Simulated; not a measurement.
An input meant for Nb(OEt)4 (C8H20NbO4) (charge 0, doublet).

```yaml
crystal:
  periodic: [false, false, false]
  atoms:
    - {symbol: Nb, position_ang: [0.061573, -0.692699, 0.002817]}
    - {symbol: O, position_ang: [-0.116250, 0.468658, 1.657265]}
    - {symbol: C, position_ang: [0.217551, 1.393762, 2.315613]}
    - {symbol: C, position_ang: [1.592437, 1.671604, 2.544626]}
    - {symbol: H, position_ang: [-0.311223, 2.371431, 1.836570]}
    - {symbol: H, position_ang: [-0.525529, 1.358986, 3.409673]}
    - {symbol: H, position_ang: [1.710914, 2.556663, 3.268373]}
    - {symbol: H, position_ang: [2.042610, 0.717659, 3.143261]}
    - {symbol: H, position_ang: [2.253513, 1.774192, 1.917122]}
    - {symbol: O, position_ang: [1.356779, -0.453634, -1.441844]}
    - {symbol: C, position_ang: [2.228815, 0.396027, -2.364517]}
    - {symbol: C, position_ang: [3.075119, 1.226635, -1.479856]}
    - {symbol: H, position_ang: [2.963056, -0.320439, -3.003656]}
    - {symbol: H, position_ang: [1.562809, 0.937178, -3.004454]}
    - {symbol: H, position_ang: [3.640123, 1.966401, -2.164806]}
    - {symbol: H, position_ang: [2.358375, 1.956426, -0.845310]}
    - {symbol: H, position_ang: [3.727539, 0.725185, -0.912630]}
    - {symbol: O, position_ang: [-0.841491, 0.773880, -1.031101]}
    - {symbol: C, position_ang: [-2.195708, 1.193439, -1.327707]}
    - {symbol: C, position_ang: [-2.979434, 1.866925, 0.028552]}
    - {symbol: H, position_ang: [-2.206206, 1.790070, -2.229011]}
    - {symbol: H, position_ang: [-2.926915, 0.221791, -1.716276]}
    - {symbol: H, position_ang: [-4.098212, 2.170688, -0.306637]}
    - {symbol: H, position_ang: [-3.214185, 1.194767, 0.824036]}
    - {symbol: H, position_ang: [-2.358934, 2.856742, 0.296783]}
    - {symbol: O, position_ang: [0.148374, -2.305809, 0.523230]}
    - {symbol: C, position_ang: [-0.474670, -3.615770, 0.591436]}
    - {symbol: C, position_ang: [-1.402208, -4.021432, -0.830719]}
    - {symbol: H, position_ang: [0.413678, -4.270997, 0.879300]}
    - {symbol: H, position_ang: [-1.132608, -3.693892, 1.645577]}
    - {symbol: H, position_ang: [-1.813595, -4.900797, -0.281977]}
    - {symbol: H, position_ang: [-2.094283, -3.079617, -0.596666]}
    - {symbol: H, position_ang: [-0.884607, -3.743876, -1.438610]}
basis:
  gaussian: {orbitals: def2-SVP, fitting: {mean_field: def2-universal-jkfit}}
magnetization: {spin_polarized: true, initial_magnetization: 1}
hamiltonian: {xc: {name: wB97X}}
scf: {lower_state_search: light}
relax: {f_tol: 0.0001, max_steps: 1}
```

```sh
$ dft run in.yaml --threads 2 --pin off --events-out ev --progress --plain --max-ram 32768MiB --backend cuda --devices 0, --max-vram 18GiB
```

It prints (some lines left out):

```
Functional definition: wB97X
1523 factors; integrals over basis functions are off by at most 3.1e-1 eV
1523 factors; integrals over basis functions are off by at most 3.3e-7 eV
mean field evaluation 1: about -18320.0269 eV, gradient 6.5e1 eV
mean field evaluation 2: about -18295.3194 eV, gradient 1.1e2 eV
mean field evaluation 4: about -18337.6606 eV, gradient 5.4e0 eV
mean field evaluation 8: about -18337.8401 eV, gradient 4.1e-1 eV
mean field evaluation 16: about -18337.8472 eV, gradient 1.2e-2 eV
mean field evaluation 32: about -18337.8472 eV, gradient 3.2e-5 eV
mean field -18337.84721908 eV, -673.9034554620 hartree, gradient 3.2e-5 eV, S^2 0.752151; 2 other end points of the search recorded, 0 dependent functions left out
reference -18337.84715322 eV, -673.9034530417 hartree; 57, 56 occupied and 242, 243 virtual orbitals, 1523 factors
relax step   1: F+E_penalty+E_count = -18337.84721908 eV  Δ(F+E_penalty+E_count) = +0.000e0 eV  max|allowed force component| = 2.057e1 eV/Å  Δτ_max = 0.0000 Å  (81 SCF iters, accepted)
Error: geometry relaxation did not converge after 1 steps: max|allowed force component| = 2.06e1 eV/Å (threshold 1.0e-4). Raise `relax.max_steps` over both its present limit and 1, loosen `relax.f_tol`, or start from a geometry closer to equilibrium. Where this run's directory can be resumed (`checkpoint.write`), a resume goes on for up to `relax.max_steps` more
```

Something in this input is off. What?

The relaxation is allowed too few steps for its threshold. The SCF steps converged, but the relaxation ran out of steps.

The calculation behind this (33 atoms in its input) lasted 13 s of wall time on one NVIDIA H100 GPU, with 2 threads of AMD EPYC 7R13. The host and GPU were shared with other jobs. The program was a development build.
